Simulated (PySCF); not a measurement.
# NMR parameters of TiH(OMe)3

TiH(OMe)3, C3H10O3Ti, point group C1.

Geometry:
```json
{"atom": "Ti1", "x (Å)": "-0.002", "y (Å)": "0.023", "z (Å)": "0.737"}
{"atom": "H2", "x (Å)": "0.007", "y (Å)": "0.046", "z (Å)": "2.431"}
{"atom": "O3", "x (Å)": "1.563", "y (Å)": "-0.649", "z (Å)": "0.297"}
{"atom": "C4", "x (Å)": "2.559", "y (Å)": "-1.442", "z (Å)": "-0.241"}
{"atom": "H5", "x (Å)": "3.220", "y (Å)": "-1.823", "z (Å)": "0.557"}
{"atom": "H6", "x (Å)": "3.181", "y (Å)": "-0.866", "z (Å)": "-0.949"}
{"atom": "H7", "x (Å)": "2.137", "y (Å)": "-2.310", "z (Å)": "-0.778"}
{"atom": "O8", "x (Å)": "-0.207", "y (Å)": "1.709", "z (Å)": "0.277"}
{"atom": "C9", "x (Å)": "-0.019", "y (Å)": "2.963", "z (Å)": "-0.271"}
{"atom": "H10", "x (Å)": "-0.041", "y (Å)": "3.735", "z (Å)": "0.517"}
{"atom": "H11", "x (Å)": "-0.817", "y (Å)": "3.199", "z (Å)": "-0.998"}
{"atom": "H12", "x (Å)": "0.953", "y (Å)": "3.035", "z (Å)": "-0.792"}
{"atom": "O13", "x (Å)": "-1.367", "y (Å)": "-1.006", "z (Å)": "0.323"}
{"atom": "C14", "x (Å)": "-2.547", "y (Å)": "-1.537", "z (Å)": "-0.161"}
{"atom": "H15", "x (Å)": "-3.113", "y (Å)": "-2.023", "z (Å)": "0.652"}
{"atom": "H16", "x (Å)": "-2.347", "y (Å)": "-2.299", "z (Å)": "-0.936"}
{"atom": "H17", "x (Å)": "-3.188", "y (Å)": "-0.755", "z (Å)": "-0.605"}
```

GIAO calculations in PySCF 2.14.0 with density-fitted response routines on the PBE0-D3(BJ)/def2-SVP structure: isolated species, non-relativistic, equivalent atoms averaged; basis pcSseg-1 (pcSseg-2 on Ti).

Q: Give the isotropic shieldings (ppm) with B3LYP, PBE, PBE0.

A: 
```csv
atoms,environment,B3LYP,PBE,PBE0
Ti1,"Ti bonded to 3 O, H",-250,-309,-218
O3/O8/O13,"oxygen bonded to C, Ti",44.0,39.1,56.9
C4/C9/C14,"carbon bonded to O, 3 H",112.7,111.9,118.8
H2,hydrogen on a Ti bonded to 3 O,26.61,26.19,26.45
H5/H6/H7/H10/H11/H12/H15/H16/H17,hydrogen on a carbon bonded to O,27.15,26.80,27.07
HOMO–LUMO gap (eV),–,6.51,4.47,7.02
```

Q: And the chemical shifts, against references computed in the same way?

A: 
```csv
atoms,"nucleus, reference",B3LYP,PBE,PBE0
Ti1,"49Ti, TiCl4",-751,-678,-722
O3/O8/O13,"17O, H2O",290.1,295.6,277.7
C4/C9/C14,"13C, TMS",66.5,68.1,65.7
H2,"1H, TMS",4.77,5.01,4.82
H5/H6/H7/H10/H11/H12/H15/H16/H17,"1H, TMS",4.23,4.39,4.19
```

Q: Which part of the shielding of Ti1 depends on the functional?

A: Diamagnetic: B3LYP 1618, PBE 1619, PBE0 1617 ppm; paramagnetic: B3LYP -1868, PBE -1929, PBE0 -1835 ppm. The diamagnetic part, set mainly by inner electrons, hardly moves; the paramagnetic part goes with low-lying magnetically allowed excitations and carries the spread.

Q: What couplings does PBE/pcJ-1 (pcSseg-1 on Ti) (without the spin–dipole term) give?

A: 1J(C4,H5) = 133.9, 1J(O3,C4) = 20.7, 2J(H5,H6) = -11.1, 2J(H2,O3) = 4.0, 2J(O3,H5) = -2.8 Hz (averaged over equivalent pairs; isotopes 13C, 1H, 17O).

Unscaled 17O shifts of doubly bonded oxygen tend to come out too high, by tens of ppm or more. Experimental scales use liquid or dissolved standards, which lie at an offset from isolated H2O (liquid H2O: subtract about 36 ppm).

Wall times with 17 atoms in the input: B3LYP/pcSseg-1 Ti:pcSseg-2 NMR shielding, 35 s; PBE0/pcSseg-1 Ti:pcSseg-2 NMR shielding, 54 s; PBE/pcSseg-1 Ti:pcSseg-2 NMR shielding, 55 s; PBE/pcJ-1 Ti:pcSseg-1 indirect spin-spin coupling, 62 s. They ran on one thread of Arm Neoverse V1. Each time covers all that its run computed. The hosts were shared with other jobs.
